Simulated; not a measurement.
CFNSi, SMILES `N#C[Si]F` (charge 0, multiplicity 3).

Cartesian coordinates (Å):
```xyz
4

N     -1.9787    -0.1074     0.1785
C     -0.8483     0.1106     0.0329
Si     0.8672     0.5657    -0.2225
F      1.9598    -0.5690     0.0111
```
Charge 0, spin multiplicity 3.

### Question
Give the CASSCF energy and the corrected energy for frozen-core SC-NEVPT2@CASSCF(2e,2o)/cc-pVTZ // PBE0-D3(BJ)/def2-TZVP.

### Answer

The CASSCF energy is -480.7371 Ha. The corrected energy comes out as -481.3896 Ha.
